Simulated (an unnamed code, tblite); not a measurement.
Cost and result up the ladder for [W(OAc)(CO)5]- (C₇H₃O₇W⁻) (18 atoms). The state is a singlet with charge -1. Geometry: PBE-D4/def2-SVP.

```xyz
18

W     0.896    0.729    0.294
O    -0.307   -1.108    0.034
C    -1.492   -1.043   -0.487
C    -2.174   -2.413   -0.620
O    -2.074   -0.016   -0.872
H    -3.227   -2.294   -0.934
H    -2.120   -2.967    0.339
H    -1.634   -3.024   -1.373
C     2.000    2.369    0.540
O     2.640    3.350    0.678
C     2.557   -0.227   -0.439
O     3.543   -0.719   -0.837
C    -0.748    1.758    1.031
O    -1.614    2.405    1.466
C     1.436    0.133    2.181
O     1.790   -0.157    3.259
C     0.379    1.392   -1.603
O     0.150    1.832   -2.658
```

The unnamed code on 4 threads of Intel Xeon 6975P-C on a shared host; xTB runs through tblite. Times are rough, summed over both states, and most runs start from the orbitals of an earlier one. PBE0-D4/def2-SVP serves as the yardstick here, not as an exact answer. The other state is a triplet at its own geometry.

In the def2 sets W takes a core potential; there is no spin–orbit coupling. The xTB rows come from tblite.

xTB has no spin-polarisation term.

```csv
level,functions,triplet − singlet (eV),difference from PBE0-D4/def2-SVP (eV),remarks
r2SCAN-D4/def2-SVP (with forces),243,2.30,-0.07,HOMO above zero (triplet)
GFN2-xTB,68,2.26,-0.12,–
PBE0-D4/def2-SVP,243,2.37,0.00,HOMO above zero (triplet)
PBE-D4/def2-SVP,243,2.27,-0.10,HOMO above zero (triplet)
GFN1-xTB,71,2.75,0.38,–
```

(1) Estimate how long each takes.

## Answers

(1) PBE-D4/def2-SVP 8.6 s; PBE0-D4/def2-SVP 10 s; r2SCAN-D4/def2-SVP (with forces) 17 s. On shared hardware such times vary by a factor of up to 3.
